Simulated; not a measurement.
As V, configuration [Ar] 3d10 4s1 (the NIST ground configuration).

Calculated with a radial shooting solver on a logarithmic mesh with Libxc functionals: non-relativistic Kohn-Sham, PBE, spin-polarised, spherical densities, point nucleus; open shells are filled with parallel spins first.

Energy parts (hartree):
total: -2231.63845
kinetic: 2230.33587
electron-nucleus: -5285.31515
Hartree: 904.70409
exchange-correlation: -81.36325

Orbitals (lengths in bohr, moments of r in powers of bohr):
orbital,occ.,eigenvalue (hartree),<r^2>
1s up,1,-425.9591,0.002881
1s down,1,-425.9555,0.002881
2s up,1,-55.02626,0.05030
2s down,1,-55.02437,0.05030
2p up,3,-49.40638,0.03909
2p down,3,-49.40418,0.03909
3s up,1,-8.59854,0.4267
3s down,1,-8.59228,0.4259
3p up,3,-6.69941,0.4524
3p down,3,-6.69214,0.4509
3d up,5,-3.36422,0.5546
3d down,5,-3.35317,0.5473
4s up,1,-2.09083,3.247
4s down,0,-2.02592,3.215

The highest occupied level is 4s up at -56.894 eV. Summed over all electrons, <r^2> = 12.66 bohr^2, which gives a Langevin (diamagnetic) susceptibility term of -10 x 10^-6 cm^3/mol.

Run on one thread of a shared host, so times are rough (Arm Neoverse V2): 0.12 s of CPU time, 0.12 s wall, 15 iterations on 2476 mesh points.
